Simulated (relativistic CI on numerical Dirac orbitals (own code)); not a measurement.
**Charge states of mendelevium**

Method of calculation: Dirac-Coulomb-Breit CI, KLI orbitals optimised for each configuration, model QED, valence Slater integrals scaled by 0.9 (own radial code, finite nucleus).

Each species is treated in one configuration, given outside its closed core. Radial values are for the open shell of highest l, unscaled and averaged over j; ζ includes the Breit term. Labels give the leading LS character, summed over repeated terms.

```csv
Ion,Configuration,Its lowest level,LS weight (%),ζ (cm⁻¹),F² (cm⁻¹),F⁴ (cm⁻¹),g_J,g√(J(J+1))
Md⁵¹⁺,4d10.4f4,J = 4 (mixed),39,57020,405000,265900,0.777,3.47
Md⁵²⁺,4d10.4f3,4I°_9/2,58,58160,408800,268500,0.814,4.05
Md⁵³⁺,4d10.4f2,3H_4,79,59320,412500,271200,0.839,3.75
Md⁵⁴⁺,4d10.4f,2F°_5/2,100,60490,,,0.848,2.51
Md⁵⁵⁺,4d10,1S_0,100,,,,,0.00
Md⁵⁶⁺,4d9,2D_5/2,100,286600,,,1.191,3.52
Md⁵⁷⁺,4d8,3F_4,83,290100,361300,246000,1.199,5.36
Md⁵⁸⁺,4d7,4F_9/2,53,293500,363000,247200,1.204,5.99
Md⁵⁹⁺,4d6,J = 4 (mixed),43,297000,364700,248400,1.210,5.41
Md⁶⁰⁺,4d5,J = 5/2 (mixed),28,300500,366400,249600,1.223,3.62
Md⁶¹⁺,4d4,3P_0,62,304000,368000,250800,,0.00
Md⁶²⁺,4d3,J = 3/2 (mixed),43,307600,369700,252000,0.759,1.47
Md⁶³⁺,4d2,3F_2,70,311200,371400,253100,0.776,1.90
Md⁶⁴⁺,4d,2D_3/2,100,314800,,,0.788,1.53
Md⁶⁵⁺,3d10.4s2.4p6,1S_0,100,,,,,0.00
Md⁶⁶⁺,3d10.4s2.4p5,2P°_3/2,100,2.756e+06,,,1.322,2.56
Md⁶⁷⁺,3d10.4s2.4p4,?,?,?,?,?,?,?
Md⁶⁸⁺,3d10.4s2.4p3,J = 3/2 (mixed),49,2.805e+06,380100,,1.330,2.58
Md⁶⁹⁺,3d10.4s2.4p2,3P_0,68,2.829e+06,381300,,,0.00
Md⁷⁰⁺,3d10.4s2.4p,2P°_1/2,100,2.854e+06,,,0.649,0.56
Md⁷¹⁺,3d10.4s2,1S_0,100,,,,,0.00
Md⁷²⁺,3d10.4s,2S_1/2,100,,,,1.985,1.72
Md⁷³⁺,3d10,1S_0,100,,,,,0.00
Md⁷⁴⁺,3d9,2D_5/2,100,947100,,,1.177,3.48
```

(1) Fill in the row of Md⁶⁷⁺.

Answers

(1) Its lowest level 3P_2; LS weight (%) 67; ζ (cm⁻¹) 2.78e+06; F² (cm⁻¹) 378900; g_J 1.326; g√(J(J+1)) 3.25.

Run times: 24 timed runs behind this took 0.03 to 0.07 s of wall time each (median 0.05 s), on one thread (processor not recorded).
